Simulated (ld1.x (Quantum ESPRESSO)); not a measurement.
Scattering properties, ultrasoft potential for iridium

- Element: Ir (Z = 77)
- Generator: ld1.x (Quantum ESPRESSO) 7.5
- Type: ultrasoft
- Functional: PBE
- Relativity: scalar-relativistic
- Frozen core: [Kr] 4d10 4f14 5s2
- Valence charge: 15
- Reference configuration: 5p6 5d7 6s0 6p0 (charge +2)
- Partial waves: 6s (bound, empty): rcut 2.00, rcutus 2.60 bohr; 6s channel at -0.8 Ry: rcut 2.00, rcutus 2.60 bohr; 5p (bound): rcut 1.95, rcutus 2.40 bohr; 6p (bound, empty): rcut 1.95, rcutus 2.40 bohr; 5d (bound): rcut 1.65, rcutus 2.15 bohr; 5d channel at -0.1 Ry: rcut 1.65, rcutus 2.15 bohr
- Local potential: all-electron potential smoothed inside 1.90 bohr (lloc = -1)
- Core correction: Bessel-smoothed model core, default radius (core density twice the valence density)
- Augmentation charge: PSQ, inside the norm-conserving radii

The phase is arctan(r·u′/u) with u = r·R(r), unwrapped; energies in Ry, scanned from -7 to 5 Ry. A pole is an energy at which the radial function vanishes at the test radius. The pseudo phase is shifted by a multiple of π to meet the all-electron one at the reference energy, and phase errors are pseudo minus all-electron; the curves can meet again beyond the range given. Levels narrower than the energy grid can be missing from the lists of poles. Where the grid stepped over a known ghost or core level, its pole and its step of π were put in at the level’s energy.

| channel | radius (bohr) | reference energy (Ry) | poles, all-electron | poles, pseudo | unbroken range about the reference energy with phases within 0.05 rad | phase error 1 Ry above the reference energy (rad) |
| --- | --- | --- | --- | --- | --- | --- |
| s | 2.86 | -1.58 | -0.29 | -3.59, -0.29 | -3.6 to 2.6 | -0.000 |
| p | 2.86 | -1.03 | -5.30, 1.17 | -5.30, 1.01 | below 2.0 | -0.007 |
| d | 2.86 | -1.79 | -1.57, 3.67 | -1.57, 3.22 | below 3.5 | -0.000 |

Note: ghost state, extra bound levels that the all-electron valence spectrum of the same l lacks: s at -48.8 eV. A true bound ghost makes a file unfit for plane-wave use.

Phases in the d channel:

```csv
E (Ry),all-electron,pseudo
-7.00,1.426,1.426
-6.48,1.419,1.419
-5.96,1.411,1.411
-5.44,1.401,1.401
-4.92,1.389,1.389
-4.40,1.374,1.373
-3.88,1.353,1.353
-3.36,1.323,1.323
-2.84,1.270,1.269
-2.32,1.113,1.113
-1.80,-1.178,-1.178
-1.28,-1.706,-1.706
-0.76,-1.833,-1.833
-0.24,-1.974,-1.974
0.28,-2.269,-2.270
0.80,-3.189,-3.205
1.32,-4.143,-4.164
1.84,-4.446,-4.464
2.36,-4.571,-4.593
2.88,-4.642,-4.671
3.40,-4.691,-4.734
3.92,-4.730,-4.806
4.44,-4.765,-4.937
4.96,-4.802,-5.621
```

The run behind this took 6 s of wall time on one thread (processor not recorded).
